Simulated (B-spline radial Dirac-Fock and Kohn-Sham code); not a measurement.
**EELS cross sections of the Rn N4 (4d3/2) edge**

System: atomic radon, [Xe] 4f14 5d10 6s2 6p6. Calculated with an atomic code on a B-spline grid, using the first Born approximation with generalised oscillator strengths from a Dirac-Hartree-Slater potential (longitudinal and transverse terms; continuum final states only, so no white lines or fine structure). The edge is taken at 567.0 eV (tabulated value).

Partial cross sections σ(β, Δ) in barn, integrated over a window Δ above the edge and up to the collection semi-angle β, for parallel illumination:

```tsv
E₀ (kV)	β (mrad)	Δ = 25 eV	Δ = 50 eV	Δ = 100 eV	Δ = 200 eV	Δ = 300 eV
60	50	421	826	1610	3250	4760
80	100	443	864	1680	3460	5200
100	10	163	321	602	1110	1520
100	50	339	664	1290	2640	3900
100	100	?	?	?	?	?
120	5	92.1	180	333	593	794
120	50	315	616	1200	2450	3630
120	100	351	686	1330	2740	4110
200	5	102	201	376	684	933
200	20	201	397	766	1510	2170
200	50	259	506	982	2010	2990
200	100	271	529	1030	2100	3150
300	10	150	296	566	1080	1530
300	20	186	367	711	1420	2070
```

Q: Give the row for 100 kV and 100 mrad.

A: 389 b for 25 eV, 760 b for 50 eV, 1480 b for 100 eV, 3040 b for 200 eV, 4560 b for 300 eV.
